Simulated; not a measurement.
Problem. These are the eigenvalues of the occupied orbitals of an atom or ion with whole-number occupations (eV). Method: scalar-relativistic Kohn-Sham, BLYP, spin-polarised, spherical densities, finite nucleus; Fermi nuclear charge, rms radius of each element as measured or else 0.836 A^(1/3) + 0.57 fm; computed with a radial shooting solver on a logarithmic mesh with Libxc functionals.

| orbital | eigenvalue |
|---|---|
| 1s up | -101940.4 |
| 1s down | -101940.1 |
| 2s up | -19151.01 |
| 2s down | -19150.87 |
| 2p up | -16292.92 |
| 2p down | -16292.69 |
| 3s up | -5170.686 |
| 3s down | -5170.511 |
| 3p up | -4364.273 |
| 3p down | -4364.077 |
| 3d up | -3603.837 |
| 3d down | -3603.645 |
| 4s up | -1687.961 |
| 4s down | -1687.615 |
| 4p up | -1421.878 |
| 4p down | -1421.494 |
| 4d up | -1133.680 |
| 4d down | -1133.226 |
| 4f up | -821.1468 |
| 4f down | -820.6265 |
| 5s up | -753.3040 |
| 5s down | -750.7728 |
| 5p up | -660.5803 |

Which element is it, and in what charge state? The configuration may be excited. Open shells, if any, are filled with parallel spins first.

Solution. Z = 87, francium, charge +24: Fr24+ in [Kr] 4d10 4f14 5s2 5p1. The list shows which subshells hold electrons but not how many an open one holds; the 1s level, -3746.2 hartree, gives Z - s = 86.6 by -(Z - s)^2/2, which with screening and relativity narrows Z to a few neighbours, and the depths of the outer levels then fix element, charge and occupations together.

The run behind this needed 0.26 s of wall time on one thread (processor not recorded).
